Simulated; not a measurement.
Input: A basis named .json is the Basis Set Exchange file of that set.

Input:
```yaml
crystal:
  periodic: [false, false, false]
  atoms:
    - {symbol: Cl, position_ang: [-0.00000000, -0.00000000, -1.61347186]}
    - {symbol: B, position_ang: [0.00000000, 0.00000000, 0.00000000]}
    - {symbol: Cl, position_ang: [0.00000000, 0.00000000, 1.61347186]}
basis:
  gaussian:
    orbitals: aug-cc-pV_D+d_Z.json
total_charge: 1
magnetization: {spin_polarized: false}
correlation: {method: ccsd_t, electrons: outside_noble_gas}
output: {forces: true}
```

What final total energy does it print?

-943.85724 Eh (CCSD(T)/aug-cc-pV(D+d)Z). The basis has 87 functions.
